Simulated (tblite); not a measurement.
Compound: C₃H₉NO₃Si₂.
Atom-mapped SMILES: `[CH2:1]=[CH:2][O:3][Si@:4]([OH:5])([SiH3:6])[C:7]([NH2:8])=[O:9]` (hydrogens: H10, H11 on C1; H12 on C2; H13 on O5; H14, H15, H16 on Si6; H17, H18 on N8)

Cartesian coordinates in Å at the GFN2-xTB level; atoms count from 1:
```xyz
18
C3H9NO3Si2 angstrom
C      2.8730   -0.3222    1.4399
C      2.0472   -0.1601    0.4219
O      0.7100   -0.2972    0.5476
Si    -0.4686   -0.2379   -0.5892
O     -0.2320   -1.5310   -1.5625
Si    -0.4832    1.7196   -1.8042
C     -2.0392   -0.5785    0.4535
N     -1.9604   -0.5533    1.7970
O     -3.0904   -0.7869   -0.1318
H      2.5121   -0.5794    2.4198
H      3.9324   -0.2082    1.3135
H      2.3977    0.0901   -0.5720
H     -0.9570   -1.9163   -2.0476
H      0.8518    2.3371   -1.8542
H     -1.3805    2.7326   -1.2411
H     -0.8794    1.5208   -3.2031
H     -2.7740   -0.7672    2.3548
H     -1.0682   -0.4557    2.2460
```

All values are computed: GFN2-xTB (tblite) harmonic vibrations without scaling, gas phase. This tight-binding method is rough: wavenumbers can miss measured ones by several per cent, in bad cases by 10 to 20. Modes of hydrogen on silicon can be 10 to 20 % off. One conformer, not necessarily the lowest. The optimisation stopped once no atom felt more than 0.01 eV/Å.

Lowest wavenumbers of the output (negative numbers stand for imaginary wavenumbers):
```
mode    cm-1
  1     -29.2
  2      31.1
  3      39.2
  4      61.4
  5      70.8
  6      81.7
  7     121.0
  8     157.5
  9     227.4
 10     235.9
```

**Question.** Is this structure a minimum?

**Answer.** Not by this Hessian. 1 mode is imaginary beyond 20i (29i cm⁻¹), so at this level the point lies at or near a first-order saddle. The curvature is small, so loose convergence or finite differences may be the whole cause.

**Question.** Which atoms move in the imaginary mode?

**Answer.** 29i: H16 (Si–H hydrogen) 33 %, H15 (Si–H hydrogen) 33 %, H14 (Si–H hydrogen) 32 %. These are shares of the mass-weighted motion.

**Question.** What is the remedy?

**Answer.** Step along that mode in both directions, optimise again with tighter thresholds and repeat the frequencies. The zero-point energy of this point (74.3 kcal/mol) counts the 47 real modes alone, and thermal corrections from it aren't those of a minimum.

Time and hardware: the GFN2-xTB harmonic vibrations run behind this (18 atoms in its input) took 1.4 s of wall time on one thread of Arm Neoverse N1, with a peak memory of 0.18 GiB. The host was shared with other jobs.
